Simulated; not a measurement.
Task: The radium ion Ra23+, [Kr] 4d10 4f14 5s2 5p3. Calculated with a radial shooting solver on a logarithmic mesh with Libxc functionals: non-relativistic Kohn-Sham, LDA (Slater exchange, Perdew-Wang correlation), spin-polarised, spherical densities, point nucleus. Every spin shell is full or empty, so the densities are truly spherical. Functionals are evaluated on that one density, not self-consistently. Rank these orbital-free kinetic functionals by their error against the exact value of the orbitals, and give that value: Thomas-Fermi, von Weizsacker, TF + vW, TF + vW/9, TF + vW/5, LC94, APBEK, Perdew 92, Thakkar, Pearson, PG1.

Result: Exact: 22878.8 hartree. From best to worst, with 100 (|E| - |E exact|)/|E exact| (equal figures are ties): LC94 +0.03, APBEK +0.05, Perdew 92 -0.66, TF + vW/9 -0.66, Thakkar -0.79, Pearson -0.82, TF + vW/5 +2.42, Thomas-Fermi -4.51, PG1 +12.15, TF + vW +30.15, von Weizsacker -65.34.

Time and hardware: the run behind this took 0.21 s of wall time on one thread (processor not recorded).
